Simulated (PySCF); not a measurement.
Dipole moment (D) of eight silicon and germanium compounds: PBE beside PBE0, computed with PySCF for isolated molecules in the bases named; differences from unrounded values. The eight are the first of their class met in an unordered collection, after screening for sound electronic states; none was chosen by its value, except that the dipole had to exceed 0.05 D. Each molecule has one DFT geometry for both levels.

| molecule | basis | PBE0 | PBE | difference |
|---|---|---|---|---|
| Si(Br)2(Me)(NH2) (CH5Br2NSi), SMILES C[Si](N)(Br)Br | def2-TZVP | 2.01 | 1.98 | -0.03 |
| C₂H₆ClNSi₂, SMILES N#CC[Si@H]([SiH3])Cl | def2-TZVP | 2.46 | 2.48 | 0.02 |
| C2H8FNSi2, SMILES C(/[SiH3])=C(\F)[SiH2]N | def2-TZVP | 1.19 | 1.25 | 0.07 |
| C5H12Si, SMILES C[C@H]1CC[Si@@H]1C | def2-TZVP | 0.72 | 0.72 | 0.00 |
| C3H9ClOSi, SMILES COC[Si@@H](Cl)C | def2-TZVP | 2.49 | 2.36 | -0.13 |
| C2H12N2Si2, SMILES CN([SiH3])[Si@@H](C)N | def2-TZVP | 1.29 | 1.31 | 0.02 |
| C₄H₁₀OSi, SMILES O1CC[C@@]1(C)[SiH3] | def2-TZVP | 1.83 | 1.77 | -0.06 |
| C2H10O2Si2, SMILES C([SiH2]O)([SiH2]O)C | def2-TZVP | 1.87 | 1.81 | -0.06 |

PBE lies below PBE0 in 4 and above it in 3 of the eight; the mean signed difference is -0.02 and the largest -0.13 D.
